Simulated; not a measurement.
AlMe2(OtBu) (C₆H₁₅AlO), relaxed as a singlet with RKS r2SCAN-D4/def2-SVP, starting from the GFN2-xTB geometry. Force threshold 0.02 eV/Å.

Start:

Cartesian coordinates in Å:
```
Al 1.1835 -0.9249 0.8467
C 0.5393 -2.3755 2.0654
H 1.3360 -2.8037 2.6755
H 0.0887 -3.1996 1.5048
H -0.2356 -2.0116 2.7465
C 3.1098 -0.4871 0.5258
H 3.3177 0.5714 0.7064
H 3.3956 -0.6798 -0.5122
H 3.7871 -1.0641 1.1571
O 0.0492 -0.0404 0.0426
C -0.9072 0.7115 -0.6423
C -2.1269 -0.1722 -0.9237
C -1.3145 1.9046 0.2284
C -0.3006 1.2063 -1.9594
H -2.8913 0.3875 -1.4562
H -1.8275 -1.0282 -1.5243
H -2.5377 -0.5371 0.0146
H -1.7227 1.5476 1.1712
H -2.0614 2.5109 -0.2773
H -0.4414 2.5174 0.4414
H 0.0057 0.3551 -2.5633
H 0.5769 1.8140 -1.7514
H -1.0226 1.7978 -2.5163
```

```tsv
step	energy (eV)	largest force component (eV/Å)	SCF passes
1	-15098.8218	1.269	19
2	-15098.9070	0.685	20
3	-15098.9225	0.107	20
4	-15098.9228	0.015	13
```

Force components are those of the run's own axes.

End:

```xyz
23

Al    1.2022   -0.9389    0.8643
C     0.5821   -2.3584    2.0558
H     1.3858   -2.7927    2.6730
H     0.1326   -3.1864    1.4784
H    -0.2092   -2.0002    2.7369
C     3.0852   -0.5180    0.5530
H     3.2934    0.5514    0.7320
H     3.3643   -0.7080   -0.4988
H     3.7741   -1.1022    1.1852
O     0.0408   -0.0327    0.0407
C    -0.9180    0.7206   -0.6498
C    -2.1337   -0.1703   -0.9259
C    -1.3182    1.9115    0.2272
C    -0.3027    1.2101   -1.9650
H    -2.9200    0.3771   -1.4698
H    -1.8342   -1.0410   -1.5307
H    -2.5558   -0.5393    0.0222
H    -1.7348    1.5547    1.1824
H    -2.0741    2.5401   -0.2696
H    -0.4360    2.5341    0.4450
H     0.0108    0.3504   -2.5784
H     0.5857    1.8283   -1.7606
H    -1.0200    1.8098   -2.5477
```

By distances, no bond broke or formed. The bond that changes most is Al1–C6, from 2.00 to 1.95 Å (atoms count from 1).

No frequencies were taken in this run, so the end may be a saddle point.

Hardware: 4 threads of Intel Xeon Platinum 8488C on a shared host. Wall time 11 s.
